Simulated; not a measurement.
Q: Coulomb parameter of the 4f shell of the samarium ion Sm2+ in the model configuration [Xe] 4f5 5d1, as a second difference U = [E(n + 0.5) + E(n - 0.5) - 2 E(n)] / (0.5)^2 with all orbitals relaxed. "Bare": the charge of the atom changes with n. "Screened": the 5d shell takes up the change at fixed total charge, which measures U(4f,4f) + U(5d,5d) - 2 U(4f,5d). Method: scalar-relativistic Kohn-Sham, r2SCAN, spin-unpolarised, spherical densities, finite nucleus; meta-GGA in the generalised Kohn-Sham scheme; Fermi nuclear charge, rms radius 5.0819 fm; computed with a radial shooting solver on a logarithmic mesh with Libxc functionals. Estimate both.

A: U(bare) = 16.486 eV, U(screened by 5d) = 4.623 eV, against the Slater integral F0(4f,4f) = 27.684 eV with frozen orbitals.

Run times: 5 timed runs behind this took 0.16 to 0.17 s of wall time each (median 0.16 s), on one thread (processor not recorded).
